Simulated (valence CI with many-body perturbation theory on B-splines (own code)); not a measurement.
**Hyperfine factors and g values of Lv XLIV**

Method: configuration interaction combined with many-body perturbation theory (CI+MBPT): five valence electrons over a frozen Dirac-Fock core [Xe] 4f14, radial functions for each j: 7 s, 7 p, 8 d, 6 f, 4 g, 1 h, with the one-electron correlation potential Σ1 (screened to all orders), the two-electron term Σ2, the three-electron term Σ3, Breit, model QED; selected single and double excitations, second order for the rest, scaled by the run's own slope (own B-spline code, finite nucleus).

No measured spectrum was set against this ion. As an estimate, large intervals hold to a few tenths of a per cent, small ones and those within an open d or f shell to about a per cent. Excitations out of the core, of the other parity, are not computed and may begin above about 142 eV (a cautious bound); beyond it only levels of the ground parity were kept, without lifetimes. The start configuration was taken from a lighter ion of the sequence.

A/g_I is the dipole constant over the nuclear g factor μ/I (μ in nuclear magnetons, uniformly magnetised nucleus), B/Q the quadrupole constant per barn. Both hold the static response of the core; the bare values leave it out. Large factors of s and p1/2 electrons are usually good to 5 to 10 %; those of open d and f shells near neutrality can be off by tens of per cent, and small factors of p3/2, d and f electrons come from cancelling terms and can be off by a factor of two or in sign, in half-filled shells by more. B is blank for J = 1/2, where it vanishes, and for nearly pure S terms. Energies count from the lowest level.

Levels are named by their leading jj configuration (3d3/2^4 stands for four electrons in 3d with j = 3/2), which in mixed levels can hold well under half, so a name can repeat and another be missing. Letters in brackets count levels of one name in rising energy.

```tsv
Level	E (eV)	g	A/g_I (MHz)	A/g_I bare	B/Q (MHz/b)	B/Q bare
(5d3/2^4 5d5/2) J=5/2	0.00	1.232	10300	15500	36300	32000
(5d3/2^3 5d5/2^2) J=5/2 [a]	44.40	1.325	2250	7800	10100	8400
(5d3/2^3 5d5/2^2) J=7/2 [a]	48.30	1.176	13100	17200	46100	42200
(5d3/2^3 5d5/2^2) J=3/2 [a]	48.87	1.118	19600	24300	33900	30900
(5d3/2^3 5d5/2^2) J=11/2	49.31	1.094	20200	24100	-10600	-11400
(5d3/2^3 5d5/2^2) J=9/2	50.88	1.132	17100	21100	42600	38600
(5d3/2^3 5d5/2^2) J=5/2 [b]	52.12	1.122	18000	22000	-4100	-3450
(5d3/2^3 5d5/2^2) J=7/2 [b]	53.48	1.057	23400	27000	-52000	-47600
(5d3/2^3 5d5/2^2) J=1/2	53.65	1.702	-24300	-14800		
(5d3/2^3 5d5/2^2) J=3/2 [b]	59.84	0.813	41800	43400	-48900	-45000
(5d3/2^2 5d5/2^3) J=5/2 [a]	92.23	1.351	-1260	3760	1100	1030
(5d3/2^2 5d5/2^3) J=7/2 [a]	95.45	1.213	10300	14800	-290	-260
(5d3/2^2 5d5/2^3) J=11/2	96.10	1.099	19500	23200	122	140
(5d3/2^2 5d5/2^3) J=9/2 [a]	96.52	1.147	15700	19700	-2020	-1860
(5d3/2^2 5d5/2^3) J=1/2 [a]	97.71	0.413	75500	75100		
(5d3/2^2 5d5/2^3) J=13/2	98.29	1.072	21700	25300	-75.3	-32.0
(5d3/2^2 5d5/2^3) J=3/2 [a]	98.55	1.160	14900	19100	-230	-332
(5d3/2^2 5d5/2^3) J=5/2 [b]	98.78	1.020	25800	29000	-2440	-2100
(5d3/2^2 5d5/2^3) J=9/2 [b]	101.02	1.108	18900	22600	584	555
(5d3/2^2 5d5/2^3) J=7/2 [b]	101.64	0.988	28500	31600	-917	-777
(5d3/2^2 5d5/2^3) J=5/2 [c]	102.01	1.057	23000	26300	1670	1400
(5d3/2^2 5d5/2^3) J=3/2 [b]	102.03	0.872	37700	39900	2420	2330
(5d3/2^2 5d5/2^3) J=1/2 [b]	104.16	1.738	-31200	-23100		
(5d3/2^2 5d5/2^3) J=7/2 [c]	104.61	1.032	25100	28400	270	196
(5d3/2^2 5d5/2^3) J=9/2 [c]	107.47	1.105	19100	22800	5420	5170
(5d3/2^2 5d5/2^3) J=3/2 [c]	111.87	1.183	12800	17100	-4620	-4300
(5d3/2^2 5d5/2^3) J=5/2 [d]	113.67	1.180	13100	17300	4250	4070
(5d3/2 5d5/2^4) J=5/2 [a]	144.22	1.271	4640	8840	-11800	-10000
(5d3/2 5d5/2^4) J=7/2 [a]	147.61	1.185	12700	17000	-48400	-44400
(5d3/2 5d5/2^4) J=3/2 [a]	148.30	1.040	22900	25300	-34700	-31700
(5d3/2 5d5/2^4) J=11/2	148.64	1.080	20900	24300	10300	11200
(5d3/2 5d5/2^4) J=9/2	150.46	1.122	17600	21300	-46200	-42100
(5d3/2 5d5/2^4) J=5/2 [b]	151.88	1.113	18200	21900	6580	5860
(5d3/2 5d5/2^4) J=7/2 [b]	152.95	1.031	24600	27600	55200	50700
(5d3/2 5d5/2^4) J=1/2	154.46	1.465	-15100	-12000		
(5d3/2 5d5/2^4) J=3/2 [b]	160.35	0.847	40700	43100	52400	48300
(5d5/2^5) J=5/2	199.02	1.172	12700	16300	-42300	-37800
```

Run time: the calculation behind this took 8.2 min on one thread of Intel Xeon at 2.3 GHz. The host was shared, so the time is rough.
